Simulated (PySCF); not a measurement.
Species: FeCp(CO)2(vinyl), C9H8FeO2 (singlet state).
Cartesian coordinates in Å at the PBE0-D3(BJ)/def2-SVP level; atoms count from 1:
```xyz
20
C9H8FeO2 angstrom
Fe     0.2353    0.3422   -0.1972
C     -0.7820    0.5167    1.6304
C      0.1974    1.5578    1.5156
C      1.4662    0.9508    1.3867
C      1.2867   -0.4709    1.4217
C     -0.0999   -0.7240    1.5842
H     -1.8570    0.6516    1.7338
H     -0.0050    2.6278    1.5129
H      2.4152    1.4718    1.2673
H      2.0728   -1.2200    1.3458
H     -0.5717   -1.7041    1.6116
C      1.4893    0.3362   -1.4137
O      2.3145    0.3213   -2.2064
C     -0.8407    1.3321   -1.1514
O     -1.5572    1.9853   -1.7600
C     -0.4550   -1.2597   -1.1012
C     -1.5557   -1.4531   -1.8341
H      0.1787   -2.1455   -0.9354
H     -2.2628   -0.6548   -2.0861
H     -1.8068   -2.4472   -2.2251
```

Definitions: NICS(0) = −σiso at the ring centroid; NICS(1) = −σiso and NICS(1)zz = −σzz at ±1 Å along the ring normal z. Level: GIAO B3LYP/pcSseg-1 (pcSseg-2 on Fe) (PySCF, non-relativistic, gas phase) on the PBE0-D3(BJ)/def2-SVP geometry, one conformer.

Ring bond lengths (Å): C2–C3 1.434, C3–C4 1.412, C4–C5 1.433, C5–C6 1.419, C6–C2 1.417.

Q: Give the NICS values of each ring in ppm.

A: 
```json
{"ring": "C2–C3–C4–C5–C6", "type": "5-membered carbocycle", "NICS(0)": "-29.8", "NICS(1), two faces": "-14.0 / -63.5", "NICS(1)zz, two faces": "-27.7 / 157.6", "rms pucker (Å)": "0.00", "centre to ring atoms, mean (Å)": "1.21"}
```

Q: What do they say, and how far can they be read as aromaticity?

A: 
- C2–C3–C4–C5–C6: mean NICS(1)zz 65.0 ppm, deshielded. C2, C3, C4, C5, C6 have four or more neighbours, so the value isn't read as a sign of a π ring current. The two faces differ by 185.3 ppm, so no symmetry operation interchanges them. NICS(0) lies 9 ppm above the mean NICS(1).

Q: At the second NICS(1) probe listed for ring C2–C3–C4–C5–C6, 1 Å off the ring, how large is the induced field along the normal in 7.05 T applied along it?

A: NICSzz × B0 = 157.6 ppm × 7.05 T = 1111 μT, along the applied field.

Q: List the ring angles.

A: 
- C2–C3–C4–C5–C6: C2 107.7°, C3 108.0°, C4 108.2°, C5 107.6°, C6 108.5°; sum 540.0° against 540° for a flat convex ring.

Q: How do the values depend on the level or the medium?

A: 
```tsv
level	NICS(0), C2–C3–C4–C5–C6	mean NICS(1)zz, C2–C3–C4–C5–C6
B3LYP/pcSseg-1 (pcSseg-2 on Fe), gas	-29.8	65.0
PBE/pcSseg-1 (pcSseg-2 on Fe), gas	-27.5	35.2
PBE0/pcSseg-1 (pcSseg-2 on Fe), gas	-30.9	68.4
```

The geometry is the same throughout.

Wall-clock times with 20 atoms in the input: B3LYP/pcSseg-1 Fe:pcSseg-2 NMR shielding, 2 min; PBE0/pcSseg-1 Fe:pcSseg-2 NMR shielding, 3.1 min; PBE/pcSseg-1 Fe:pcSseg-2 NMR shielding, 4 min. They ran on one thread of Arm Neoverse V1. The times give a sense of scale, and aren't a controlled comparison. The hosts were shared, so the times are rough.
